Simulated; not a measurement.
Reactions of CH8BNSSi, SMILES `N[SiH2]CBS`.

Calculated with an electronic-structure code (gas phase, PBE0-D4/def2-TZVP geometries, no zero-point term in ΔE). CCSD(T)/CBS is the MP2 limit (def2-TZVPP, def2-QZVPP) plus CCSD(T) − MP2 in def2-TZVPP, frozen cores. This one scheme is used for every species. DFT in def2-TZVPP. One conformer a species, not always the lowest.

```tsv
reaction	CCSD(T)/CBS(def2) (kJ/mol)
`N[SiH2]CBS` + NH₃ → `NBS` + `C[SiH2]N`	-86
`N[SiH2]CBS` + `C=N` → `C=N[SiH2]N` + `CBS`	?
`N[SiH2]CBS` + `BO` → `BOCBS` + `N[SiH3]`	?
`N[SiH2]CBS` + HCl → `N[SiH2]CCl` + `BS`	?
`N[SiH2]CBS` + `N[Si](O)(O)O` → `N[SiH2]O[Si](N)(O)O` + `CBS`	-112
`N[SiH2]CBS` + `N[SiH](O)F` → `N[SiH2]O[SiH](N)F` + `CBS`	-110
`N[SiH2]CBS` + `F[SiH]([SiH3])[SiH3]` → `N[SiH2][SiH](F)[SiH3]` + `[SiH3]CBS`	17
`N[SiH2]CBS` + H₂O → `O[SiH2]CBS` + NH₃	-36
`N[SiH2]CBS` + HCl → `N[SiH2]CBCl` + H₂S	-2
`N[SiH2]CBS` + H₂ → `CBS` + `N[SiH3]`	2
```

Problem. Fill in the missing values. (An estimate is asked.)

Solution. The program gave: `N[SiH2]CBS` + `C=N` → `C=N[SiH2]N` + `CBS`: -28.9 kJ/mol; `N[SiH2]CBS` + `BO` → `BOCBS` + `N[SiH3]`: +116.3 kJ/mol; `N[SiH2]CBS` + HCl → `N[SiH2]CCl` + `BS`: +93.3 kJ/mol.

Largest T1 diagnostic: 0.015, for `BOCBS`.

Wall-clock times of runs on species here: PBE0-D4/def2-TZVP vibrational analysis (18 runs), 0.15 s to 3.5 min each. They ran on 2 to 4 threads of various AMD EPYC, Arm Neoverse and Intel Xeon processors (where recorded). Some shared hosts; development build.
